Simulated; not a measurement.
Polarisability of neutral americium, [Rn] 5f7 7s2, at imaginary frequency. Calculated with a radial shooting solver on a logarithmic mesh with Libxc functionals: scalar-relativistic Kohn-Sham, exchange-only LDA, spin-polarised, spherical densities, finite nucleus; open shells are filled with parallel spins first (spin-orbit coupling, left out, can overturn this in heavy ions); Fermi nuclear charge, rms radius 5.9048 fm. Response by self-consistent Sternheimer equations with the Hartree and adiabatic exchange-only LDA kernel, the relativistic mass of each level held fixed and spin-orbit coupling left out.

w (hartree)  alpha1(iw) (bohr^3)
0.00266                    157.1
0.0143                     154.8
0.0360                     143.3
0.0697                     117.5
0.118                      83.38
0.186                      53.27
0.280                      32.79
0.413                      20.50
0.605                      13.22
0.892                      8.579
1.35                       5.344
2.12                       3.026
3.59                       1.465
6.94                      0.5401
17.5                      0.1189

Static values: alpha1 = 157.2 bohr^3 (23.30 angstrom^3; uncoupled 311.1). Recommended static value: 131 bohr^3 (Schwerdtfeger and Nagle, 2023 table).

Cost: the calculation behind this took 2.6 s (wall time) on one thread (processor not recorded).
